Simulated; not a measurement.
Molecule: KOH (charge 0, singlet). 
Coordinates optimised at B3LYP-D3(BJ)/def2-TZVP:
```xyz
3

K      0.0000     0.0000    -0.7485
O      0.0000     0.0000     1.4737
H      0.0000     0.0000     2.4311
```

Property: vertical triplet-singlet gap (E(triplet) - E(singlet); each state is the SCF solution reached for its spin), in kcal/mol. Frozen core in correlated methods unless marked; unrestricted references for open shells; no spin-orbit coupling. Frozen are the shells of the preceding noble gas and the d and f shells that filled before the atom's block. The outer core of K, Ca and their heavier congeners is not correlated, a term that matters for these elements. No relativistic terms. CBS(X,Y): correlation extrapolated as X^-3; Hartree-Fock from the larger set.

```
level                             program  vertical triplet-singlet gap (kcal/mol)
--------------------------------  -------  ---------------------------------------
HF/def2-QZVPPD                    unnamed                                     51.4
PBE0/def2-TZVPD                   unnamed                                     84.1
BHLYP/def2-TZVPD                  unnamed                                     78.9
MP2/def2-TZVPPD                   unnamed                                     98.2
MP2/CBS(def2-TZVPPD,def2-QZVPPD)  unnamed                                    102.0
RI-MP2/def2-QZVPPD                unnamed                                    100.6
SCS-MP2/def2-SVPD                 unnamed                                     93.9
CCSD(T)/def2-TZVPPD               unnamed                                     91.0
CCSD(T)/def2-QZVPPD               unnamed                                     93.3
```
